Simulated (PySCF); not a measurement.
Delta-SCF ions had no search for a lower state. 

Cartesian coordinates (Å):
```xyz
41

Si     0.2753     3.2885    -0.0014
Si     1.5336     2.3404     1.7489
Si     1.0516     2.3791    -2.0302
Si     2.7891     0.8690    -1.5335
Si     3.0875     0.8452     0.8024
Si    -1.9696     2.6340     0.2779
Si     0.0663     1.0996     3.1103
Si    -2.0985     1.2811     2.2012
Si    -0.7134     1.1621    -3.0046
Si    -2.5805     1.3197    -1.5782
Si     2.0984    -1.2811    -2.2013
Si    -0.0664    -1.0998    -3.1105
Si     2.5806    -1.3197     1.5783
Si     1.9693    -2.6338    -0.2779
Si     0.7135    -1.1622     3.0048
Si    -2.7891    -0.8690     1.5336
Si    -1.0515    -2.3789     2.0301
Si    -3.0871    -0.8452    -0.8023
Si    -1.5336    -2.3406    -1.7491
Si    -0.2755    -3.2885     0.0013
H      0.4008     4.7874    -0.0021
H      2.2328     3.4072     2.5460
H      1.5309     3.4636    -2.9557
H      4.0606     1.2651    -2.2326
H      4.4947     1.2304     1.1681
H     -2.8671     3.8343     0.4046
H      0.0966     1.6009     4.5282
H     -3.0550     1.8651     3.2044
H     -1.0387     1.6919    -4.3742
H     -3.7566     1.9214    -2.2975
H      3.0548    -1.8650    -3.2046
H     -0.0966    -1.6012    -4.5283
H      3.7567    -1.9210     2.2977
H      2.8669    -3.8341    -0.4046
H      1.0389    -1.6920     4.3744
H     -4.0607    -1.2649     2.2327
H     -1.5308    -3.4635     2.9556
H     -4.4944    -1.2304    -1.1680
H     -2.2326    -3.4075    -2.5463
H     -0.4010    -4.7874     0.0018
H     -0.0002    -0.0003     0.0003
```
Charge -1, spin multiplicity 1.

Task: What is the computed HOMO, vertical detachment energy (Delta-SCF) and total energy (ωB97X-D3(BJ)/def2-SVPD // B3LYP-D3(BJ)/def2-SVP (PySCF))?

Result: 
```json
{
 "HOMO": "-5.06 eV",
 "vertical detachment energy (Delta-SCF)": "3.99 eV",
 "total_energy": "-157871.98 eV"
}
```
